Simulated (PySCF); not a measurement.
Species: Zr(C5H4Me)H3, C₆H₁₀Zr (singlet state).
Bonds: Zr1–C2, Zr1–C4, Zr1–C5, Zr1–C6, Zr1–C7, C2–C3, C2–C4, C2–C7, C4–C5, C5–C6, C6–C7. Hydrogens: H15, H16, H17 on Zr1; H8, H9, H10 on C3; H11 on C4; H12 on C5; H13 on C6; H14 on C7.

Computed, not measured: PBE0-D3(BJ)/def2-SVP geometry optimisation, gas phase, def2 core potentials past Kr (PySCF).

Question: How far are the bound atoms from Zr1?

Answer: 8 atoms: H15 1.866 Å, H16 1.866 Å, H17 1.868 Å, C5 2.460 Å, C6 2.463 Å, C7 2.470 Å, C4 2.472 Å, C2 2.480 Å. The nearest atom not counted as bound is H12, at 3.12 Å.

Question: List the angles at Zr1, the widest 15.

Answer: 
```json
{"angle": "C2–Zr1–H17", "degrees": "136.0", "distance of the outer atoms (Å)": "4.04"}
{"angle": "C5–Zr1–H15", "degrees": "131.6", "distance of the outer atoms (Å)": "3.95"}
{"angle": "C6–Zr1–H16", "degrees": "129.2", "distance of the outer atoms (Å)": "3.92"}
{"angle": "C7–Zr1–H16", "degrees": "124.2", "distance of the outer atoms (Å)": "3.84"}
{"angle": "C4–Zr1–H15", "degrees": "119.4", "distance of the outer atoms (Å)": "3.76"}
{"angle": "C4–Zr1–H17", "degrees": "116.4", "distance of the outer atoms (Å)": "3.70"}
{"angle": "H16–Zr1–H17", "degrees": "114.0", "distance of the outer atoms (Å)": "3.13"}
{"angle": "H15–Zr1–H16", "degrees": "113.2", "distance of the outer atoms (Å)": "3.11"}
{"angle": "H15–Zr1–H17", "degrees": "113.0", "distance of the outer atoms (Å)": "3.11"}
{"angle": "C7–Zr1–H17", "degrees": "110.5", "distance of the outer atoms (Å)": "3.58"}
{"angle": "C6–Zr1–H15", "degrees": "102.3", "distance of the outer atoms (Å)": "3.39"}
{"angle": "C5–Zr1–H16", "degrees": "97.4", "distance of the outer atoms (Å)": "3.27"}
{"angle": "C2–Zr1–H16", "degrees": "90.9", "distance of the outer atoms (Å)": "3.13"}
{"angle": "C2–Zr1–H15", "degrees": "86.3", "distance of the outer atoms (Å)": "3.00"}
{"angle": "C5–Zr1–H17", "degrees": "84.6", "distance of the outer atoms (Å)": "2.95"}
```

Question: Describe the arrangement about Zr1 in numbers.

Answer: Angles from 33.3° to 136.0°. Some of the bound atoms are bonded to each other. The Zr–C distances aren't all alike: 2.460 to 2.480 Å.

Question: What are the other bond lengths?

Answer: C2–C3 1.494 Å; C2–C4, C2–C7 1.420 Å; C3–H8, C3–H9, C3–H10 1.100 Å; C4–C5, C6–C7 1.418 Å; C4–H11, C7–H14 1.089 Å; C5–C6 1.414 Å; C5–H12, C6–H13 1.089 Å.

Question: Give some angles away from the centre.

Answer: Zr1–C2–C3 119.3°, Zr1–C2–C4 73.0°, C3–C2–C4 126.3°, C4–C2–C7 107.4°, Zr1–C4–C2 73.6°, Zr1–C4–C5 72.8°, C2–C4–C5 108.2°, Zr1–C5–C4 73.8°, Zr1–C5–C6 73.4°, C4–C5–C6 108.1°.

Question: What are the rotational constants (commonest isotopes, rigid rotor)?

Answer: A = 2579, B = 1692, C = 1372 MHz: an asymmetric top.

Point group: near Cs, missed by 0.33 Å at most; the miss may be what the optimiser left on a soft mode. Charge 0, singlet. No frequency check.

Timing: the PBE0-D3(BJ)/def2-SVP geometry optimisation behind this (17 atoms in its input) needed 2.8 min of wall time on one thread of Arm Neoverse V1, with a peak memory of 0.7 GiB. The host was shared, so the time is rough.
